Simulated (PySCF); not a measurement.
## Polarisability and C₆ of Hs(66+) (hassium, charge +66)

[Kr] 4d6, high-spin 5D determinant. Calculation: PySCF 2.14, in an even-tempered Gaussian basis (17 s from 11 bohr⁻², ratio 2.5; 14 p from 15 bohr⁻², ratio 2.5; 8 d from 15 bohr⁻², ratio 2.5; 4 f from 65 bohr⁻², ratio 2.7; 3 g from 97 bohr⁻², ratio 2.7); scalar relativity by spin-free X2C-1e. Coupled (time-dependent) response in atomic units; α is the mean over directions.

```json
{"method": "PBE0", "mean α (bohr³)": "0.004492", "α xx, yy, zz": "0.004225, 0.004225, 0.005025", "C₆ (like pair)": "0.0005560", "S(−4)": "5.999e-06"}
```

S(−4) is the Cauchy moment in α(ω) = α(0) + S(−4) ω² + …

Spin-orbit coupling is absent.

α(iu) at PBE0:

```tsv
u (hartree)	α(iu) (bohr³)
0	0.004492
4.00	0.004399
8.00	0.004149
16.0	0.003447
24.0	0.002791
32.0	0.002288
40.0	0.001918
60.0	0.001346
80.0	0.001029
120	0.0006900
200	0.0003987
```

A single London oscillator, α(iu) = α/(1 + u²/ω²), gives C₆ = (3/4) ω α². Matching the computed C₆ needs ω = 4 × 0.0005560 / (3 × 0.004492²) = 36.7 hartree.

For an ion, C₆ is the dispersion term alone; charge-induced terms of lower order in 1/R come first.

The components differ because the open shell of this determinant is not spherical; for a pure term their mean is the scalar polarisability.

Spin-orbit coupling is strong in this species (close to jj coupling), so the high-spin LS determinant is a model state, not a physical level.
